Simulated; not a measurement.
The numbers below are computed, except where a source is named.
All-electron atom: neutral copernicium in [Rn] 5f14 6d10 7p2 (a chosen configuration; the ground configuration is not known). Level of theory: Dirac Kohn-Sham, LDA (Slater exchange, Perdew-Zunger correlation), spin-unpolarised, spherical densities, point nucleus; open shells are shared between the two j in proportion to 2j + 1 (a radial shooting solver on a logarithmic mesh with Libxc functionals).

Unscreened Slater integrals over Kohn-Sham orbitals (eV). Large and small components are both included. Empty in this configuration: 7s1/2.

integral           value
F0(7p3/2,7p3/2)   5.8460
F2(7p3/2,7p3/2)   3.0739
F0(7p3/2,7p1/2)   6.7057
G2(7p3/2,7p1/2)   2.9062
F0(7p3/2,6d5/2)   7.3648
F2(7p3/2,6d5/2)   2.2065
G1(7p3/2,6d5/2)   1.0375
G3(7p3/2,6d5/2)  0.78954
F0(7p3/2,6d3/2)   7.4229
F2(7p3/2,6d3/2)   2.0255
G1(7p3/2,6d3/2)  0.75507
G3(7p3/2,6d3/2)  0.61538
F0(7p3/2,7s1/2)   7.1048
G1(7p3/2,7s1/2)   2.6808
F0(7p1/2,7p1/2)   8.2643
F0(7p1/2,6d5/2)   9.8515
G3(7p1/2,6d5/2)   2.2724
F0(7p1/2,6d3/2)   10.003
G1(7p1/2,6d3/2)   2.7387
F0(7p1/2,7s1/2)   9.1509
G1(7p1/2,7s1/2)   5.8940
F0(6d5/2,6d5/2)   13.971
F2(6d5/2,6d5/2)   7.3466
F4(6d5/2,6d5/2)   4.8924
F0(6d5/2,6d3/2)   14.506
F2(6d5/2,6d3/2)   7.6170
G2(6d5/2,6d3/2)   7.5705
G4(6d5/2,6d3/2)   5.0558
F0(6d5/2,7s1/2)   11.676
G2(6d5/2,7s1/2)   4.3911
F0(6d3/2,6d3/2)   15.114
F2(6d3/2,6d3/2)   7.9941
F0(6d3/2,7s1/2)   11.943
G2(6d3/2,7s1/2)   3.8938
F0(7s1/2,7s1/2)   10.458

Timing: the run behind this needed 0.35 s on one thread (processor not recorded).
